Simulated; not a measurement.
The numbers below are computed, except where a source is named.
Dispersion coefficients C6 (hartree bohr^6) between ground-configuration atoms and ions, from the Casimir-Polder integral (3/pi) of alpha_A(iw) alpha_B(iw). Level of theory: scalar-relativistic Kohn-Sham, LDA (Slater exchange, Perdew-Wang correlation), spin-polarised, spherical densities, finite nucleus; open shells are filled with parallel spins first (spin-orbit coupling, left out, can overturn this in heavy ions); Fermi nuclear charge, rms radius of each element as measured or else 0.836 A^(1/3) + 0.57 fm (a radial shooting solver on a logarithmic mesh with Libxc functionals). Response by self-consistent Sternheimer equations with the Hartree and adiabatic LDA kernel, the relativistic mass of each level held fixed and spin-orbit coupling left out. For heavy and open-shell atoms this level of theory can miss by tens of per cent.

C6      Au+     Md      I   Sc2+      F    Er
Au+   106.7
Md    327.2   1417
I     192.0  675.1  370.8
Sc2+  39.69  117.7  69.95  14.87
F     34.75  102.8  61.72  12.98  11.37
Er    350.0   1624  741.1  125.1  109.1  1885

Static polarisabilities (bohr^3): Au+ ([Xe] 4f14 5d10) 14.24, Md ([Rn] 5f13 7s2) 105.2, I ([Kr] 4d10 5s2 5p5) 34.12, Sc2+ ([Ar] 3d1) 5.035, F ([He] 2s2 2p5) 4.212, Er ([Xe] 4f12 6s2) 134.7. The combination rule 2 Ca Cb / ((alpha_b/alpha_a) Ca + (alpha_a/alpha_b) Cb) gives 719.9 for I-Er, against 741.1 from the integral.

Timing: 6 timed runs behind this took 0.26 to 4.4 s of wall time each (median 1.4 s), on one thread (processor not recorded).
